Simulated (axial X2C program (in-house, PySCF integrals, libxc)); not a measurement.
CfO: a free-ion multiplet in an axial field

Calculated with an in-house all-electron X2C program for linear molecules (integrals from PySCF): two-component X2C with atomic mean-field Coulomb and Gaunt terms, basis Cf dyall-v3z, O dyall-av3z (cores contracted in-house). Orbitals come from Hartree–Fock averaged over the configuration Cf f10 s0; CI then distributes these electrons over the f, s shells of Cf.

R = 1.878 Å.

**Question.** Which level do Hund's rules give for f10, how many Ω levels does it split into, and what is its Landé factor?

**Answer.** S = 2, L = 6, J = 8 (5I8). It gives Ω = 0 to 8, 9 levels. gJ = 3/2 + [S(S+1) − L(L+1)]/[2J(J+1)] = 1.250, so g∥ = 2gJΩ.

The computed levels compare thus:

```json
{"Ω": "7", "energy (cm⁻¹)": "0", "g∥ computed": "17.22", "2gJΩ": "17.50"}
{"Ω": "8", "energy (cm⁻¹)": "481", "g∥ computed": "19.69", "2gJΩ": "20.00"}
{"Ω": "6", "energy (cm⁻¹)": "816", "g∥ computed": "14.62", "2gJΩ": "15.00"}
{"Ω": "5", "energy (cm⁻¹)": "1359", "g∥ computed": "12.15", "2gJΩ": "12.50"}
{"Ω": "0", "energy (cm⁻¹)": "1390", "g∥ computed": "0.00", "2gJΩ": "0.00"}
{"Ω": "1", "energy (cm⁻¹)": "1424", "g∥ computed": "2.51", "2gJΩ": "2.50"}
{"Ω": "2", "energy (cm⁻¹)": "1516", "g∥ computed": "4.97", "2gJΩ": "5.00"}
{"Ω": "4", "energy (cm⁻¹)": "1596", "g∥ computed": "9.75", "2gJΩ": "10.00"}
{"Ω": "3", "energy (cm⁻¹)": "1611", "g∥ computed": "7.38", "2gJΩ": "7.50"}
```

The 9 lowest levels are just these Ω; they span 1611 cm⁻¹, the lowest has Ω = 7, and the next level lies at 8435 cm⁻¹. Departures of g∥ from 2gJΩ come from intermediate coupling and from mixing with the higher-lying level J − 1 of the term. The computed g∥ is the magnitude of 2⟨Lz + ge Sz⟩.

There is no dynamic correlation: spin–orbit spacings and, for f shells, spacings inside one term are the most reliable numbers, splittings between terms come out too wide, and energies between configurations are not reliable, so the lowest level need not be the ground state of the molecule. At most 4 roots were kept for each Ω > 0 (twice that for Ω = 0) within 2.2 eV of the lowest, so higher up levels can be missing between those listed; levels with Ω > 0 are doubly degenerate and listed once, Ω = 0 levels singly. States that fill the shells left empty in the average are placed too high.

The calculation behind this (2 atoms in its input) needed 5.4 s of wall time on one thread of Arm Neoverse N1. The host was shared with other jobs.
